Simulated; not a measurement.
Reaction (formal exchange of groups at the Se–C bond): `FC1([SeH])O[SiH2]1` + `N[SiH2][SiH3]` → `N[SiH2][SiH2][SeH]` + `FC1O[SiH2]1`

Program: an electronic-structure code. Geometries: PBE0-D4/def2-TZVP. ΔE: electronic, gas phase. CCSD(T)/CBS is the MP2 limit (def2-TZVPP, def2-QZVPP) plus CCSD(T) − MP2 in def2-TZVPP, frozen cores. This one scheme is used for every species. Functionals use def2-TZVPP. For Se outer-core shells are correlated without core-valence functions, which leaves a few kJ/mol of doubt a bond. Scalar relativity is left out up to krypton. Each species was taken in one conformer, which may not be the lowest.

Task: Is it downhill or uphill in electronic energy at CCSD(T)/CBS, and by how much? (Best estimate.)

Result: The calculation gave: Downhill: ΔE = -109.2 kJ/mol.

Task: What do these levels give: r2SCAN-D4, PBE0-D4, ωB97X-V, PBE, r2SCAN, PBE0, SCS-MP2/def2-TZVPP, CCSD(T)/def2-TZVPP, HF/def2-QZVPP, SCS-MP2/def2-QZVPP, HF/CBS(def2), MP2/CBS(def2)? (Best estimate.)

Result: the program gave: r2SCAN-D4 -105.8, PBE0-D4 -110.0, ωB97X-V -105.0, PBE -101.9, r2SCAN -105.4, PBE0 -108.9, SCS-MP2/def2-TZVPP -104.3, CCSD(T)/def2-TZVPP -103.9, HF/def2-QZVPP -115.0, SCS-MP2/def2-QZVPP -107.3, HF/CBS(def2) -115.0, MP2/CBS(def2) -112.0 kJ/mol.

Largest T1 diagnostic among the species: 0.015.

In def2-TZVPP, CCSD(T) changes the Hartree–Fock value by +11.2 kJ/mol (the triples alone add +2.4 kJ/mol) and MP2 changes it by +8.4 kJ/mol. From PBE to PBE0 (25 % exact exchange), in def2-TZVPP and without D4, ΔE moves by −7.0 kJ/mol.

Wall-clock times of runs on species here (7 to 11 atoms): PBE0-D4/def2-TZVPP single point (4 runs), 2.2 to 7.5 s each on 2 to 4 threads; CCSD(T)/def2-TZVPP single point (4 runs), 6.5 s to 3.9 min each on 2 to 4 threads, plus one NVIDIA H100 GPU for one of the runs. The processor was Arm Neoverse V1 (where recorded). Some hosts and some GPUs were shared, so the times are rough. The program was a development build.
